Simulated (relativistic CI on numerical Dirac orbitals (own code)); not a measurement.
Calculated levels, Ds⁵⁷⁺

Method of calculation: Dirac-Coulomb-Breit CI, KLI orbitals optimised for each configuration, model QED (radiative potential, 1s self-energy scaled to tabulated hydrogen-like ionisation energies), unscaled Slater integrals (own radial code, finite nucleus).

Configurations in the expansion (outside the closed core [Ar] 3d10 4p6 4d10): 4s²4f⁷, 4s²4f⁶5s, 4s²4f⁵5s², 4s4f⁸, 4f⁹, 4f⁷5s². Levels of other configurations are missing.

```csv
No.,Configuration,Term,J,E (cm⁻¹),%,Next component (%),Lifetime (s)
41,4s²4f⁷,²G°,9/2,653097,18,17 ⁶G°,2.01e-06
42,4s²4f⁷,⁶G°,11/2,657355,22,21 ⁴K°,1.77e-06
43,4s²4f⁷,⁴K°,15/2,658679,26,22 ²K°,2.65e-06
44,4s²4f⁷,⁴G°,7/2,659483,35,17 ⁴H°,2.66e-06
45,4s²4f⁷,²I°,13/2,662281,16,14 ⁴H°,2.97e-06
46,4s²4f⁷,⁴I°,15/2,663349,27,22 ²K°,4.14e-06
47,4s²4f⁷,⁴D°,5/2,665407,19,15 ⁶F°,1.36e-06
48,4s²4f⁷,²H°,9/2,666692,35,25 ⁴I°,4.25e-06
49,4s²4f⁷,²M°,19/2,668603,33,23 ⁴L°,5.84e-05
50,4s²4f⁷,²L°,17/2,669540,35,27 ²M°,3.80e-05
51,4s²4f⁷,²I°,13/2,676335,44,22 ⁴I°,1.46e-05
52,4s²4f⁷,⁴L°,17/2,677318,36,29 ⁴K°,5.04e-06
53,4s²4f⁷,⁴H°,9/2,685451,28,15 ⁴G°,1.86e-06
54,4s²4f⁷,⁴D°,3/2,687377,31,24 ⁴F°,1.97e-06
55,4s²4f⁷,⁴H°,11/2,687499,27,18 ⁴I°,3.21e-06
56,4s²4f⁷,²I°,13/2,687529,20,20 ²K°,3.67e-06
57,4s²4f⁷,⁴F°,7/2,693254,24,15 ⁴D°,3.40e-06
58,4s²4f⁷,⁴G°,5/2,696829,41,41 ²F°,7.62e-06
59,4s²4f⁷,⁴D°,1/2,700493,50,34 ²P°,1.80e-05
60,4s²4f⁷,⁴F°,3/2,703216,27,24 ⁴D°,2.47e-06
61,4s²4f⁷,⁴H°,7/2,705359,27,17 ⁴F°,2.29e-06
62,4s²4f⁷,²I°,11/2,714696,24,21 ²H°,3.45e-06
63,4s²4f⁷,²I°,13/2,715308,20,19 ²K°,2.29e-06
64,4s²4f⁷,⁴D°,5/2,718232,41,19 ⁴P°,3.45e-06
65,4s²4f⁷,⁴K°,15/2,718853,29,26 ²K°,5.59e-06
66,4s²4f⁷,²G°,7/2,721960,33,22 ⁴G°,2.84e-06
67,4s²4f⁷,²L°,17/2,728796,30,29 ²M°,7.54e-05
68,4s²4f⁷,⁴G°,9/2,730912,29,25 ²G°,5.13e-06
69,4s²4f⁷,²M°,19/2,737600,43,34 ⁴L°,6.35e-05
70,4s²4f⁷,⁴G°,11/2,747789,29,21 ²H°,4.76e-06
```

Energies count from the lowest computed level; ° marks odd parity; lifetimes are radiative, by E1, M1, E2, M2, E3 decay to levels of this space only.

The mean weight of the leading LS term, summed over parents, in these 30 levels is 30 %, and that of the leading jj configuration (from the same eigenvectors) 95 %, so jj coupling describes them better and the LS labels are nominal.

At this charge energies of transitions that change n are usually good to better than 1 %, and those within a shell (Δn = 0) to a few per cent.

LS names give the leading component of a level, which can be under half, so a name can repeat, a term be missing and a line seem to break the LS rules.

The calculation behind this took 0.84 s on one thread (processor not recorded).
